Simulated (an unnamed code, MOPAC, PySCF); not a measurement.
adamantane-like cage (HSn)3(vinylSn)S6, neutral singlet in the gas phase. In the def2 sets core potentials replace the inner electrons of Sn.

Z-matrix (Å, degrees):
```
Sn
C 1 2.1203
C 2 1.3337 1 121.23
H 2 1.0959 3 121.15 1 179.97
H 3 1.0962 2 122.45 4 179.99
H 3 1.0964 5 116.23 2 180.00
S 1 2.4214 2 105.28 4 179.57
Sn 7 2.4163 1 103.74 2 179.99
H 8 1.7057 7 106.53 1 179.93
S 8 2.4170 9 106.61 7 -119.99
S 8 2.4170 9 106.59 7 120.06
Sn 10 2.4189 8 103.87 9 -179.74
H 12 1.7058 10 106.43 8 179.88
S 12 2.4142 13 106.96 10 -119.99
S 12 2.4180 13 106.57 10 119.68
Sn 15 2.4179 12 103.63 13 179.97
H 16 1.7058 15 106.54 12 -179.96
S 16 2.4145 17 106.95 11 119.88
```
Charge 0, spin multiplicity 1.

All levels are single points at this geometry (PBE0-D3(BJ)/def2-SVP); Pople sets use spherical d functions. Orbital energies aren't observables, and empty levels follow the basis.

B3LYP/6-31G* (LANL2DZ on Sn) in PySCF gives gap (eV) = 4.94.

Q: Estimate the gap (eV) from each of these levels: B3LYP-D3(BJ)/def2-SVP in the unnamed code; CAM-B3LYP-D3(BJ)/def2-SVP in the unnamed code; PBE-D3(BJ)/def2-SVP in the unnamed code; PBE/6-31G* (LANL2DZ on Sn) in PySCF; HF/6-31G* (LANL2DZ on Sn) in PySCF; AM1 in MOPAC; PM3 in MOPAC; PM6 in MOPAC.

A: 
```csv
level,gap (eV)
B3LYP-D3(BJ)/def2-SVP in the unnamed code,4.97
CAM-B3LYP-D3(BJ)/def2-SVP in the unnamed code,7.73
PBE-D3(BJ)/def2-SVP in the unnamed code,3.44
PBE/6-31G* (LANL2DZ on Sn) in PySCF,3.41
HF/6-31G* (LANL2DZ on Sn) in PySCF,11.23
AM1 in MOPAC,6.19
PM3 in MOPAC,6.37
PM6 in MOPAC,7.77
```
